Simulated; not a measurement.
Values are calculated unless marked as measured or tabulated.
V2+, 21 electrons, occupied as [Ne] 3s2 3p5.5 3d3.5 (fractional occupations, a model configuration).

Level of theory: scalar-relativistic Kohn-Sham, r2SCAN, spin-unpolarised, spherical densities, finite nucleus; meta-GGA in the generalised Kohn-Sham scheme; Fermi nuclear charge, rms radius 3.6002 fm (a radial shooting solver on a logarithmic mesh with Libxc functionals).

Energy parts (hartree):
part                       energy
total                  -947.62257
kinetic                 956.45017
electron-nucleus      -2242.10366
Hartree                 382.86244
exchange-correlation    -44.83151

Orbitals (lengths in bohr, moments of r in powers of bohr; r(max) is where P^2 peaks):
orbital  occ.  eigenvalue (hartree)       <r^4>  <1/r>   r(max)
1s          2             -198.6398  0.00009097  22.84  0.04350
2s          2             -23.09020     0.02195  4.819   0.2551
2p          6             -19.34395     0.01751  4.706   0.2080
3s          2              -3.30419       1.726  1.482   0.8190
3p        5.5              -2.29904       2.516  1.349   0.8454
3d        3.5              -0.79123       10.93  1.015   0.8878

The highest occupied level is 3d at -21.530 eV. The electron density at the nucleus is 9933 e/bohr^3 (large components only). Summed over all electrons, <r^2> = 17.05 bohr^2, which gives a Langevin (diamagnetic) susceptibility term of -13.5 x 10^-6 cm^3/mol. The density falls to 0.001 e/bohr^3 at r = 3.17 bohr.

Timing: the run behind this took 0.1 s (wall time) on one thread (processor not recorded).
